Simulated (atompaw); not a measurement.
**tin: PAW (atompaw) pseudisation with PBEsol, scalar-relativistic reference atom.**

```
Element                 : Sn
Generator               : atompaw 4.2.0.5
Type                    : PAW
Functional              : PBEsol
Relativity              : scalar-relativistic
Frozen core             : [Kr]
Valence charge          : 14
Reference configuration : 4d10 5s2 5p1.5 (charge +0.5)
Partial waves           : 5s (bound): rc 2.20 bohr; 5s channel at -0.4 Ry: rc 2.20 bohr; 5p (bound): rc 2.20 bohr; 5p channel at 1.5 Ry: rc 1.95 bohr; 4d (bound): rc 1.80 bohr; 4d channel at -1.05 Ry: rc 1.80 bohr
Local potential         : vpsmatchnc scheme with l = 3 at -0.5 Ry, radius 1.85 bohr
Core correction         : smooth core density matched at 2.05 bohr
Augmentation charge     : sinc compensation charge, radius 1.80 bohr; PAW radius 2.20 bohr; waves and projectors: custom polynom2 7 10 vanderbiltortho
```

(1) Does the generator finish with these settings?

## Answers

(1) No. atompaw 4.2.0.5 stopped with "atompaw: The overlap operator has at least one negative eigenvalue!": the overlap operator built from these waves and projectors is not positive definite.

Run time: the atompaw run behind this lasted 1.5 s of wall time on one thread (processor not recorded).
